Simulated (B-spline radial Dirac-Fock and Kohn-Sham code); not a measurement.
# Satellites and hypersatellites of the K lines of Md¹⁰⁺

System: Md¹⁰⁺ in the configuration 1s2 2s2 2p6 3s2 3p6 3d10 4s2 4p6 4d10 4f14 5s2 5p6 5d10 5f5 6s2 6p6.

The run's input, task.json:

```json
{"items": [{
  "Z": 101,
  "q": 10,
  "cfg": [[1, 0, 2], [2, 0, 2], [2, 1, 6], [3, 0, 2], [3, 1, 6], [3, 2, 10], [4, 0, 2], [4, 1, 6], [4, 2, 10], [4, 3, 14], [5, 0, 2], [5, 1, 6], [5, 2, 10], [5, 3, 5], [6, 0, 2], [6, 1, 6]],
  "A": 258,
  "rrms": 5.8921,
  "do": ["binding", "quiet", "double"]
}]}
```

Launch: `python xray_run.py task.json out`

Calculated with a radial finite-basis atomic code, using Dirac-Fock ΔSCF + Breit + QED. Each two-hole energy is an average over J within one jj subconfiguration, not an observable level; in light atoms, where LS coupling holds, the j-resolved values are not observed lines, and for a K spectator the Kα1 hypersatellite is nearly forbidden. The model has no electron correlation.

Lines without a spectator: Kα2 (K-L2) 118080.5 eV, Kα1 (K-L3) 124161.9 eV, Kβ3 (K-M2) 138505.3 eV, Kβ1 (K-M3) 139951.6 eV. Shifts in eV with one spectator hole (a dash: not computed, or left out as unreliable):

| spectator hole | Kα2 | Kα1 | Kβ3 | Kβ1 |
| --- | --- | --- | --- | --- |
| K (1s) | +1671.8 | +1936.8 | +2209.7 | +2274.1 |
| L2 (2p1/2) | +250.8 | +381.9 | – | +623.2 |
| L3 (2p3/2) | +116.9 | +154.8 | +340.9 | – |
| M2 (3p1/2) | – | +68.1 | +108.0 | +130.9 |
| M3 (3p3/2) | +20.86 | – | +66.4 | +72.1 |
| M4 (3d3/2) | +5.10 | +3.93 | – | – |
| M5 (3d5/2) | -1.44 | +5.25 | – | – |
